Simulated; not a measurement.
input.yaml

```yaml
crystal:
  periodic: [false, false, false]
  atoms:
    - { symbol: "N", position_ang: [1.2358, 0.2999, -1.9738] }
    - { symbol: C, position_ang: [0.2714, 0.3761, -1.1197] }
    - { symbol: "N", position_ang: [-0.048, 0.652, 0.136] }
    - { symbol: Si, position_ang: [0.5823, -0.4584, 1.2798] }
    - { symbol: Si, position_ang: [-1.405, 0.0991, -0.7604] }
    - { symbol: Cl, position_ang: [-2.6927, 1.6946, -0.8929] }
    - { symbol: H, position_ang: [2.0918, 0.6832, -1.5666] }
    - { symbol: H, position_ang: [0.5381, -1.8305, 0.7252] }
    - { symbol: H, position_ang: [-0.3838, -0.3893, 2.5043] }
    - { symbol: H, position_ang: [1.8893, -0.1146, 1.7174] }
    - { symbol: H, position_ang: [-2.0138, -1.0693, -0.0287] }
magnetization:
  spin_polarized: true
basis:
  gaussian: { orbitals: STO-3G }
hamiltonian:
  xc: pbe0
  dispersion: d4
relax:
  f_tol: 0.02
  max_steps: 40
```

Launched with:

```bash
$ dft run input.yaml --threads 1 --pin off --max-ram 2048MiB --backend cpu --events-out ev --progress --plain --runs-dir out
```

Hardware: 1 thread of Arm Neoverse V2, on a shared host.

Task: Roughly how long does this run take, and how much memory?

Result: 87 s, with a peak of 0.18 GiB, for 17 ionic steps.
